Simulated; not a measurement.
These are the eigenvalues of the occupied orbitals of an atom or ion with whole-number occupations (eV). All-electron calculation, Dirac Kohn-Sham, PBE, spin-unpolarised, spherical densities, point nucleus. Program: a radial shooting solver on a logarithmic mesh with Libxc functionals.

1s1/2: -124373.0
2s1/2: -25259.27
2p1/2: -24444.06
2p3/2: -20179.63
3s1/2: -8084.172
3p1/2: -7721.130
3p3/2: -6716.656
3d3/2: -6158.187
3d5/2: -5956.710
4s1/2: -3527.022
4p1/2: -3364.346
4p3/2: -3050.578
4d3/2: -2801.328
4d5/2: -2739.138

Which element is it, and in what charge state? The configuration may be excited. Open shells, if any, fill j = l - 1/2 first.

Answer. Z = 94, plutonium, charge +48: Pu48+ in [Kr] 4d10. The list shows which subshells hold electrons but not how many an open one holds; the 1s level, -4570.6 hartree, gives Z - s = 95.6 by -(Z - s)^2/2, which with screening and relativity narrows Z to a few neighbours, and the depths of the outer levels then fix element, charge and occupations together.

Timing: the calculation behind this took 0.11 s on one thread (processor not recorded).
